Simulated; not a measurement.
Consider the ligand exchange at a Mg–S bond: `C[S][Mg][OH]` + NH₃ → `[NH2][Mg][OH]` + CH₃SH.

Gas-phase electronic energies from the program, PBE0-D4/def2-TZVP geometries. CCSD(T)/CBS is the MP2 limit (def2-TZVPP, def2-QZVPP) plus CCSD(T) − MP2 in def2-TZVPP, frozen cores. This one scheme is used for every species. Functionals use def2-TZVPP. HSE06 is defined as in plane-wave codes. For Mg outer-core shells are correlated without core-valence functions, which leaves a few kJ/mol of doubt a bond. One conformer a species, not always the lowest.

```csv
level,ΔE (kJ/mol)
r2SCAN,60.3
HSE06,63.5
```

(1) What does CCSD(T)/CBS give? (Best estimate.)

Largest T1 diagnostic among the species: 0.010.

Results:

(1) Computed: +59.7 kJ/mol. The listed levels differ from it by 0.6, 3.8 kJ/mol.

Leaving LDA and LC-ωPBE aside and taking each functional with its dispersion term where it has one, the values, not all of them listed here, spread over 10.6 kJ/mol, from CAM-B3LYP-D4 to HSE06-D4. LDA lies −3.4 kJ/mol from PBE without D4. In def2-TZVPP, CCSD(T) changes the Hartree–Fock value by −6.5 kJ/mol (the triples alone add +0.8 kJ/mol) and MP2 changes it by −6.3 kJ/mol.

CCSD(T)/CBS has its own doubt, a few kJ/mol and more with outer-core shells, so smaller differences from it don't rank the levels.

Wall-clock times of runs on species here (4 to 8 atoms): PBE0-D4/def2-TZVPP single point (4 runs), 0.35 to 2.8 s each; CCSD(T)/def2-QZVPP single point (2 runs), 10 to 14 s each. They ran on 2 to 4 threads of AMD EPYC 7R13 or Intel Xeon 6975P-C (where recorded). Some hosts were shared, and the program was a development build.
